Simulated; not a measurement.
`BrC1[SiH2][SiH2]1` + H₂ → `C1[SiH2][SiH2]1` + HBr at 600 K and 1 bar (hydrogenolysis of a C–Br bond).

Gas-phase electronic energies from the program, PBE0-D4/def2-TZVP geometries. CBS: MP2 limit from def2 TZ/QZ plus the TZ coupled-cluster correction, frozen cores. This one scheme is used for every species. For Br outer-core shells are correlated without core-valence functions, which leaves a few kJ/mol of doubt a bond. Scalar relativity is left out up to krypton.

```json
{"species": "`BrC1[SiH2][SiH2]1`", "CCSD(T)/CBS energy (Eh)": "-3192.48253", "H − E (kJ/mol)": "189.1", "S (J/(mol·K))": "429.7"}
{"species": "H₂", "CCSD(T)/CBS energy (Eh)": "-1.17544", "H − E (kJ/mol)": "43.9", "S (J/(mol·K))": "150.8"}
{"species": "`C1[SiH2][SiH2]1`", "CCSD(T)/CBS energy (Eh)": "-619.77066", "H − E (kJ/mol)": "205.5", "S (J/(mol·K))": "367.8"}
{"species": "HBr", "CCSD(T)/CBS energy (Eh)": "-2573.91920", "H − E (kJ/mol)": "33.5", "S (J/(mol·K))": "219.1"}
```

H − E and S are ideal-gas, rigid-rotor, harmonic terms from PBE0-D4/def2-TZVP. For small species the MP2-based limit differs from directly extrapolated CCSD(T) by up to some mEh (0.8 for H₂); such offsets cancel only in part. 1 Eh = 2625.50 kJ/mol, R = 8.31446 J/(mol·K).

**Question.** By hand: ΔE, ΔH, ΔS and ΔG.

**Answer.** ΔE = (-619.77066) + (-2573.91920) − (-3192.48253) − (-1.17544) = -0.03189 Eh = -83.7 kJ/mol. Δ(H − E) = 205.5 + 33.5 − 189.1 − 43.9 = 6.0, so ΔH = -77.7 kJ/mol. ΔS = 367.8 + 219.1 − 429.7 − 150.8 = 6.4 J/(mol·K). ΔG = -77.7 − 600 × (6.4)/1000 = -81.5 kJ/mol.

**Question.** By hand: the equilibrium constant, and the temperature at which ΔG would vanish if ΔH and ΔS stayed fixed.

**Answer.** log₁₀ K = −ΔG/(RT ln 10) = 7.1. ΔH and −TΔS have one sign here, so there is no such temperature.

The number of gas molecules stays the same, so ΔS is small and ΔH decides. A doubt of 5 kJ/mol in ΔE shifts log₁₀ K by 0.4 here. These are equilibria of isolated gas molecules and say nothing of rates. Largest T1 diagnostic: 0.013 (customary marks: 0.02 for closed shells, 0.045 for open ones).

Wall-clock times of runs on species here (2 to 9 atoms): PBE0-D4/def2-TZVP relaxation (4 runs), 0.15 to 33 s each; PBE0-D4/def2-TZVP vibrational analysis (4 runs), 0.15 s to 2.4 min each. They ran on 2 to 4 threads of various AMD EPYC and Arm Neoverse processors (where recorded). Some hosts were shared, so the times are rough. The program was a development build.
